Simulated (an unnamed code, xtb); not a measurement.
One start relaxed at several levels (xtb for GFN2-xTB, else the unnamed code in def2-TZVP; the unnamed code runs restricted): H12Si5, drawn as [SiH3][SiH2][SiH2][SiH2][SiH3].

```xyz
17

Si     0.5382    -1.6937     0.7160
Si    -0.0671    -1.1207    -1.3548
Si     0.7341     0.9050    -1.8448
Si     0.0697     2.3771    -0.3049
Si    -0.9736    -0.9301     2.1716
H      0.5886    -3.1597     0.8139
H      1.8622    -1.1300     1.0173
H     -1.5342    -1.1172    -1.4512
H      0.4882    -2.0917    -2.3088
H      2.2032     0.8567    -1.8660
H      0.2354     1.3166    -3.1651
H      0.7005     2.0448     0.9809
H     -1.3930     2.3136    -0.1696
H      0.4753     3.7299    -0.7131
H     -0.5896    -1.3385     3.5308
H     -2.2890    -1.4975     1.8417
H     -1.0491     0.5352     2.1062
```
Charge 0, spin multiplicity 1.

Bonds are judged by distance (1.2 times the sum of covalent radii, 1.32 for bridging hydrogen, 1.5 where pieces are held stiffly; atoms across a flat four-ring of two O, N, S or halogen bridges, and doubly bridged s-block atoms, are not joined).

| level | first stationary point | lowering from it (kcal/mol) | final structure | point group | Si–Si bonds (Å) | Si–H bonds (Å) | lowest mode (cm⁻¹) | rough cost (core-s, shared machine) |
|---|---|---|---|---|---|---|---|---|
| GFN2-xTB | very flat minimum (lowest mode 14 cm⁻¹; its symmetry is not resolved) | 0.0 | same bonds | C1 | 2.311 to 2.326 | 1.464 to 1.475 | 14 | - |
| PBE | very flat minimum (lowest mode 19 cm⁻¹; its symmetry is not resolved) | 0.0 | same bonds | C1 | 2.350 to 2.355 | 1.497 to 1.501 | 19 | 900 |
| B3LYP (VWN5) | very flat minimum (lowest mode 13 cm⁻¹; its symmetry is not resolved) | 0.0 | same bonds | C1 | 2.352 to 2.359 | 1.484 to 1.488 | 13 | 2000 |

PBE: Another start of this set ends 3.41 kcal/mol lower at this level ([SiH3][Si]([SiH3])([SiH3])[SiH3]; Td).
B3LYP (VWN5): Another start of this set ends 2.98 kcal/mol lower at this level ([SiH3][Si]([SiH3])([SiH3])[SiH3]; Td).
